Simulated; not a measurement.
Consider the cleavage of the Ge–Si bond: `[Cl][GeH2][SiH2]Br` + `OC(F)(F)F` → `FC(F)(F)[O][GeH2][Cl]` + `[SiH3]Br`.

Isolated molecules relaxed with PBE0-D4/def2-TZVP; ΔE leaves out vibrations. CBS: MP2 limit from def2 TZ/QZ plus the TZ coupled-cluster correction, frozen cores. DFT in def2-TZVPP. B3LYP here is the variant with VWN-RPA as its local correlation; programs differ in this. For Br, Ge outer-core shells are correlated without core-valence functions, which leaves a few kJ/mol of doubt a bond. Scalar relativity is left out up to krypton. One conformer a species, not always the lowest.

| level | ΔE (kJ/mol) |
| --- | --- |
| B3LYP-D4 | -20.9 |
| ωB97M-V | -24.5 |
| B2PLYP | -26.4 |
| B3LYP | -22.5 |
| CCSD/def2-TZVPP | -26.3 |
| CCSD(T)/def2-TZVPP | -25.4 |
| MP2/def2-QZVPP | -25.0 |
| HF/CBS(def2) | -42.6 |

(1) What does CCSD(T)/CBS give? (An estimate is asked.)

Largest T1 diagnostic among the species: 0.011.

## Answers

(1) Computed: -20.4 kJ/mol. The listed levels differ from it by -0.5, -4.1, -6.0, -2.1, -5.9, -5.0, -4.6, -22.2 kJ/mol.

In def2-TZVPP, CCSD(T) changes the Hartree–Fock value by +15.4 kJ/mol (the triples alone add +0.9 kJ/mol) and MP2 changes it by +13.5 kJ/mol.

CCSD(T)/CBS has its own doubt, a few kJ/mol and more with outer-core shells, so smaller differences from it don't rank the levels.

Wall-clock times of runs on species here (5 to 9 atoms): PBE0-D4/def2-TZVPP single point (4 runs), 0.9 to 2.9 s each on 2 to 4 threads, plus one NVIDIA H100 GPU for one of the runs; CCSD(T)/def2-QZVPP single point, 89 s on 4 threads. They ran on AMD EPYC 7R13 or Arm Neoverse V1 (where recorded). Some hosts and some GPUs were shared, and the program was a development build.
